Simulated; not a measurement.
Reaction (redistribution): `NB[SiH2]O` + `FCO[SiH2][SeH]` → `O[SiH2]OCF` + `NB[SiH2][SeH]`

Gas-phase electronic energies from the program, PBE0-D4/def2-TZVP geometries. CCSD(T)/CBS is the MP2 limit (def2-TZVPP, def2-QZVPP) plus CCSD(T) − MP2 in def2-TZVPP, frozen cores. Functionals use def2-TZVPP. B3LYP here is the variant with VWN-RPA as its local correlation; programs differ in this. For Se outer-core shells are correlated without core-valence functions, which leaves a few kJ/mol of doubt a bond. Scalar relativity is left out up to krypton. One conformer a species, not always the lowest.

```tsv
level	ΔE (kJ/mol)	difference from CCSD(T)/CBS
PBE-D4	-22.8	2.0
r2SCAN-D4	-24.7	0.1
PBE0-D4	-24.4	0.4
B3LYP-D4	-23.5	1.3
ωB97X-V	-23.3	1.5
ωB97M-V	-24.0	0.8
PBE0	-24.8	0.0
B3LYP	-24.2	0.6
HF/def2-TZVPP	-27.3	-2.5
SCS-MP2/def2-TZVPP	-25.1	-0.3
CCSD/def2-TZVPP	-25.6	-0.8
CCSD(T)/def2-TZVPP	-25.4	-0.6
HF/def2-QZVPP	-27.4	-2.6
MP2/def2-QZVPP	-25.2	-0.4
HF/CBS(def2)	-27.4	-2.6
MP2/CBS(def2)	-24.9	-0.1
CCSD(T)/CBS	-24.8	0
```

Largest T1 diagnostic among the species: 0.013.

CCSD(T)/CBS has its own doubt, a few kJ/mol and more with outer-core shells, so smaller differences from it don't rank the levels.

Wall times of runs on species here (10 atoms): PBE-D4/def2-TZVPP single point (4 runs), 2.2 to 3.4 s each; CCSD(T)/def2-TZVPP single point (4 runs), 64 s to 3.5 min each. They ran on 2 to 4 threads of various AMD EPYC, Arm Neoverse and Intel Xeon processors. The hosts were shared, so the times are rough. The program was a development build.
